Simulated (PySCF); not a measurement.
**TiSiH6O7**

TiSiH6O7 is a molecule, neutral, singlet. The structure, one conformer, was relaxed in the gas phase by PBE0-D3(BJ)/def2-SVP. No frequency run checks that it is a minimum.

SMILES: O[Si](O)(O)[O][Ti]([OH])([OH])[OH]

```xyz
15

O    -2.086   -0.146   -2.242
Si   -1.061    0.265   -1.030
O    -0.059    1.457   -1.557
O    -1.983    0.702    0.286
O    -0.139   -0.969   -0.430
Ti    1.013   -0.702    0.928
O    -0.053   -0.133    2.218
O     2.003    0.704    0.324
O     1.979   -2.129    1.360
H    -1.720   -0.082   -3.129
H     0.779    1.470   -1.059
H    -2.690    1.335    0.129
H    -0.915    0.236    1.948
H     2.955    0.731    0.188
H     1.965   -2.766    2.080
```
Atom numbers follow the order of the file, from 1.

Shieldings: GIAO PBE0/pcSseg-1. Shifts are against computed references at the same level: H TMS (σ 31.27 ppm), Si TMS (σ 352.0 ppm). Core levels by delta-SCF with SCAN, pcX-2 on the ionised atom and pcseg-1 elsewhere, spin-free X2C (2p3/2 is the spin-free 2p value less a third of a first-order spin-orbit splitting); from the vacuum level, for chosen atoms.

Give the shieldings and core levels atom by atom.


```json
{"atoms": "O1", "bonded to": "1 Si + 1 H", "σ (ppm)": "291.0", "δ (ppm)": "-", "core level (eV)": "1s 538.94"}
{"atoms": "Si2", "bonded to": "4 O", "σ (ppm)": "422.3", "δ (ppm)": "-70.3", "core level (eV)": "2p3/2 108.50"}
{"atoms": "O3", "bonded to": "1 Si + 1 H", "σ (ppm)": "277.4", "δ (ppm)": "-", "core level (eV)": "1s 538.30"}
{"atoms": "O4", "bonded to": "1 Si + 1 H", "σ (ppm)": "283.4", "δ (ppm)": "-", "core level (eV)": "1s 539.00"}
{"atoms": "O5", "bonded to": "1 Si + 1 Ti", "σ (ppm)": "-56.4", "δ (ppm)": "-", "core level (eV)": "1s 537.35"}
{"atoms": "Ti6", "bonded to": "4 O", "σ (ppm)": "-227.9", "δ (ppm)": "-", "core level (eV)": "-"}
{"atoms": "O7", "bonded to": "1 Ti + 1 H", "σ (ppm)": "-94.6", "δ (ppm)": "-", "core level (eV)": "-"}
{"atoms": "O8", "bonded to": "1 Ti + 1 H", "σ (ppm)": "60.4", "δ (ppm)": "-", "core level (eV)": "-"}
{"atoms": "O9", "bonded to": "1 Ti + 1 H", "σ (ppm)": "4.6", "δ (ppm)": "-", "core level (eV)": "-"}
{"atoms": "H10", "bonded to": "1 O", "σ (ppm)": "29.38", "δ (ppm)": "1.88", "core level (eV)": "-"}
{"atoms": "H11", "bonded to": "1 O", "σ (ppm)": "25.93", "δ (ppm)": "5.33", "core level (eV)": "-"}
{"atoms": "H12", "bonded to": "1 O", "σ (ppm)": "29.13", "δ (ppm)": "2.14", "core level (eV)": "-"}
{"atoms": "H13", "bonded to": "1 O", "σ (ppm)": "19.75", "δ (ppm)": "11.51", "core level (eV)": "-"}
{"atoms": "H14", "bonded to": "1 O", "σ (ppm)": "25.38", "δ (ppm)": "5.88", "core level (eV)": "-"}
{"atoms": "H15", "bonded to": "1 O", "σ (ppm)": "24.37", "δ (ppm)": "6.89", "core level (eV)": "-"}
```

Values are those of this one static structure; atoms that internal rotation interchanges would show their mean in an NMR spectrum.

Which of O1, O3, O4, O5 holds its core electrons tightest, and by how much against the loosest?

O4 (bonded to 1 Si + 1 H), by 1.65 eV over O5 (bonded to 1 Si + 1 Ti).

By CAM-B3LYP/def2-SVPD (TDDFT singlets, Tamm-Dancoff triplets, ionisation by delta-SCF), where does absorption start, and what does vertical ionisation take?

The lowest singlet lies at 5.75 eV (f 0.006), the strongest of the first 6 at 6.21 eV (f 0.011), the lowest triplet at 5.53 eV; vertical ionisation takes 11.21 eV.

The 3 runs behind this took 14 min in all, one thread each of AMD EPYC 7R43 64-Core on a shared host, launched as `OMP_NUM_THREADS=1 python cluster_run.py task.json out`.
